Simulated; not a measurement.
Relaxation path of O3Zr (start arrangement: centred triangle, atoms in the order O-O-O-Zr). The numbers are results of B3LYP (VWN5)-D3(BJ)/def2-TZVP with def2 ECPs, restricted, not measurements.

```xyz
4

O      0.0000     0.0000     0.0000
O      1.7162     0.0000     0.0000
O     -0.8581     1.4863     0.0000
Zr    -0.8581    -1.4863     0.0000
```
Charge 0, spin multiplicity 1.

Energy above the end point at the optimiser's evaluations (trial steps that it rejected included):

(evaluation, kcal/mol): (1, 243.50); (2, 217.55); (3, 199.37); (4, 197.35); (5, 196.67); (6, 180.19); (7, 128.82); (8, 79.53); (9, 31.11); (10, 12.91); (11, 20.80); (12, 3.13); (13, 1.41); (14, 0.22); (15, 0.03); (16, 0.00); (17, 0.00); (18, 0.00)

Distances along the way (Å):

```csv
evaluation,O1–O3,O2–Zr4,O3–Zr4
1,1.72,2.97,2.97
4,1.44,2.60,2.60
7,1.65,2.18,2.22
11,1.35,1.64,2.02
14,1.49,1.78,2.10
18,1.49,1.78,2.12
```

Outcome: the atoms rearrange to a network that is planar, 4 bonds (1 O with 1 neighbour, 2 O with 2 neighbours, 1 Zr with 3 neighbours); first-order saddle, 187i cm⁻¹ (Cs). Spin–orbit coupling is left out, which matters for heavy atoms. The multiplicity was held at 1; other spin states were not compared, and one may lie lower. Following the imaginary mode down leads 16.4 kcal/mol lower, to a minimum (three-dimensional, 4 bonds (1 O with 1 neighbour, 2 O with 2 neighbours, 1 Zr with 3 neighbours); Cs).
